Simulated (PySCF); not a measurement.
The same groups moved round the core (quinoline boryl). All species are isolated molecules in the gas phase. One relaxed conformer stands for each flexible species; it need not be the lowest. Strings in code marks are SMILES.

The HOMO from two functionals at the same geometries (B3LYP-D3(BJ)/def2-SVP), both in PySCF: PBE-D3(BJ)/def2-TZVP and B3LYP-D3(BJ)/def2-TZVP. B3LYP has the VWN-RPA correlation part, as in Gaussian. 

```tsv
species	PBE-D3(BJ)/def2-TZVP (eV)
`c1cccc2c1nc(cc2)B`	-5.80
`Bc1ccc2ncccc2c1`	-6.12
`Bc1cccc2cccnc12`	-5.81
`Bc1ccnc2ccccc12`	-6.05
```

### Question
What does B3LYP-D3(BJ)/def2-TZVP give for each?

### Answer

- `c1cccc2c1nc(cc2)B`: -6.77
- `Bc1ccc2ncccc2c1`: -6.86
- `Bc1cccc2cccnc12`: -6.91
- `Bc1ccnc2ccccc12`: -6.78
Over these rows, drawn at random from the members with no instability flagged (it was tested for open shells, ions and some series alone), PBE minus B3LYP-D3(BJ): mean +0.88 eV, from +0.73 eV to +1.09 eV.
